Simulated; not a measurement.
All numbers were calculated with an electronic-structure code.

A structure relaxed at PBE0-D4/def2-TZVP, charge 0, multiplicity 1:

```json
{"atom": "C1", "x (Å)": "-0.657", "y (Å)": "-3.302", "z (Å)": "-0.075"}
{"atom": "C2", "x (Å)": "-1.880", "y (Å)": "-2.463", "z (Å)": "-0.409"}
{"atom": "C3", "x (Å)": "-2.368", "y (Å)": "-1.594", "z (Å)": "0.743"}
{"atom": "C4", "x (Å)": "-1.341", "y (Å)": "-0.611", "z (Å)": "1.267"}
{"atom": "O5", "x (Å)": "-0.784", "y (Å)": "0.210", "z (Å)": "0.234"}
{"atom": "S6", "x (Å)": "-1.740", "y (Å)": "1.421", "z (Å)": "-0.327"}
{"atom": "O7", "x (Å)": "-2.175", "y (Å)": "2.152", "z (Å)": "0.845"}
{"atom": "O8", "x (Å)": "-0.550", "y (Å)": "2.196", "z (Å)": "-1.045"}
{"atom": "C9", "x (Å)": "0.503", "y (Å)": "2.781", "z (Å)": "-0.242"}
{"atom": "C10", "x (Å)": "1.818", "y (Å)": "2.570", "z (Å)": "-0.953"}
{"atom": "C11", "x (Å)": "2.260", "y (Å)": "1.115", "z (Å)": "-1.047"}
{"atom": "C12", "x (Å)": "2.627", "y (Å)": "0.497", "z (Å)": "0.291"}
{"atom": "H13", "x (Å)": "-0.402", "y (Å)": "-3.967", "z (Å)": "-0.903"}
{"atom": "H14", "x (Å)": "0.219", "y (Å)": "-2.679", "z (Å)": "0.121"}
{"atom": "H15", "x (Å)": "-0.830", "y (Å)": "-3.924", "z (Å)": "0.808"}
{"atom": "H16", "x (Å)": "-1.660", "y (Å)": "-1.826", "z (Å)": "-1.271"}
{"atom": "H17", "x (Å)": "-2.701", "y (Å)": "-3.119", "z (Å)": "-0.716"}
{"atom": "H18", "x (Å)": "-2.669", "y (Å)": "-2.226", "z (Å)": "1.587"}
{"atom": "H19", "x (Å)": "-3.267", "y (Å)": "-1.048", "z (Å)": "0.436"}
{"atom": "H20", "x (Å)": "-1.769", "y (Å)": "0.029", "z (Å)": "2.043"}
{"atom": "H21", "x (Å)": "-0.479", "y (Å)": "-1.128", "z (Å)": "1.693"}
{"atom": "H22", "x (Å)": "0.495", "y (Å)": "2.330", "z (Å)": "0.751"}
{"atom": "H23", "x (Å)": "0.273", "y (Å)": "3.843", "z (Å)": "-0.138"}
{"atom": "H24", "x (Å)": "1.741", "y (Å)": "3.003", "z (Å)": "-1.955"}
{"atom": "H25", "x (Å)": "2.576", "y (Å)": "3.155", "z (Å)": "-0.417"}
{"atom": "H26", "x (Å)": "1.465", "y (Å)": "0.530", "z (Å)": "-1.518"}
{"atom": "H27", "x (Å)": "3.122", "y (Å)": "1.060", "z (Å)": "-1.720"}
{"atom": "H28", "x (Å)": "1.773", "y (Å)": "0.476", "z (Å)": "0.971"}
{"atom": "H29", "x (Å)": "3.432", "y (Å)": "1.055", "z (Å)": "0.778"}
{"atom": "H30", "x (Å)": "2.968", "y (Å)": "-0.533", "z (Å)": "0.166"}
```

Q: Give its formula and SMILES.

A: C8H18O3S, `CCCCOS(=O)OCCCC`.

Q: Point group (tolerance 0.08 Å, 0.16 Å for H)?

A: C1.

Q: Summarise the bond lengths by kind.

A: 6 × C–C 1.510 to 1.523 Å; 18 × C–H 1.091 to 1.097 Å; 2 × C–O 1.433 to 1.447 Å; 3 × O–S 1.449 to 1.641 Å.

Wall-clock time of a run on this molecule (30 atoms): PBE0-D4/def2-TZVP relaxation, 61 s. It ran on one NVIDIA H100 GPU, with 11 threads of AMD EPYC 7R13. The host was shared, and the program was a development build.
